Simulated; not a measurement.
Reactions of `[SiH3]CO[SiH2]Cl`.

Computed with an electronic-structure code on PBE0-D4/def2-TZVP structures; ΔE is electronic, products minus reactants. CBS: MP2 limit from def2 TZ/QZ plus the TZ coupled-cluster correction, frozen cores. This one scheme is used for every species. def2 core potentials past Kr. For Br, Cd, In outer-core shells are correlated without core-valence functions, which leaves a few kJ/mol of doubt a bond. Scalar relativity is left out up to krypton. One conformer a species, not always the lowest.

```tsv
reaction	CCSD(T)/CBS(def2) (kJ/mol)
`[SiH3]CO[SiH2]Cl` + `[OH][Cd][O][SiH3]` → `[SiH3][O][Cd][O][SiH3]` + `CO[SiH2]Cl`	-122
`[SiH3]CO[SiH2]Cl` + `[OH][InH][Br]` → `[SiH3][O][InH][Br]` + `CO[SiH2]Cl`	-127
`[SiH3]CO[SiH2]Cl` + `B[SiH](O)[SiH3]` → `B[SiH]([SiH3])O[SiH3]` + `CO[SiH2]Cl`	?
`[SiH3]CO[SiH2]Cl` + `C=C=C(N)F` → `C=C=C(F)N[SiH3]` + `CO[SiH2]Cl`	-69
`[SiH3]CO[SiH2]Cl` + `N=CS` → `N=C([SiH3])S` + `CO[SiH2]Cl`	?
`[SiH3]CO[SiH2]Cl` + `SC1CO1` → `[SiH3]SC1CO1` + `CO[SiH2]Cl`	-77
```

(1) Fill in the missing values. (Estimate.)

Largest T1 diagnostic: 0.016, for `[OH][Cd][O][SiH3]`.

Results:

(1) The calculation gave: `[SiH3]CO[SiH2]Cl` + `B[SiH](O)[SiH3]` → `B[SiH]([SiH3])O[SiH3]` + `CO[SiH2]Cl`: -122.5 kJ/mol; `[SiH3]CO[SiH2]Cl` + `N=CS` → `N=C([SiH3])S` + `CO[SiH2]Cl`: -10.5 kJ/mol.

Wall times of runs on species here: PBE0-D4/def2-TZVP vibrational analysis (9 runs), 70 s to 2.7 min each. They ran on 2 to 4 threads of various AMD EPYC and Arm Neoverse processors (where recorded), plus one NVIDIA H100 GPU for one of the runs. Some shared hosts and GPUs; development build.
